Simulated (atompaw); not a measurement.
# Pseudopotential generation for O: PAW (atompaw), LDA (PW92), scalar-relativistic.

```json
{
  "Element": "oxygen",
  "Generator": "atompaw 4.2.0.5",
  "Type": "PAW",
  "Functional": "LDA (PW92)",
  "Relativity": "scalar-relativistic",
  "Frozen core": "[He]",
  "Valence charge": "6",
  "Reference configuration": "2s1 2p5",
  "Partial waves": "2s (bound); 2s channel at -1.25 Ry; 2p (bound); 2p channel at 4.1 Ry",
  "Local potential": "bessel scheme, radius 1.35 bohr",
  "Core correction": "smooth core density matched at 1.35 bohr",
  "Augmentation charge": "besselshape compensation charge, radius 1.80 bohr; PAW radius 2.05 bohr; waves and projectors: bloechl"
}
```

What the tests gave:

- Cutoffs needed: 30 Ry and 35 Ry (the cutoffs (Ry, on a coarse ladder) from which the occupation-weighted sum of valence levels, in a spherical-Bessel basis at the reference potential, stays within 10 and 1 mRy of its value at 400 Ry)
- Ghost test: no extra level below or beside the all-electron valence levels (s, p, d, f tested) (spherical-Bessel basis up to 400 Ry, 20 bohr box)
- Lowest eigenvalue of the overlap operator: 0.72 (s channel)
- Overlap eigenvalues printed by atompaw (projector basis): 0.00594, 1.08, 1.15, 5.39
- Share of each valence orbital outside the PAW sphere: 2s 6 %, 2p 13 %

Generation and tests took about 1.3 s on one core of a shared server CPU.
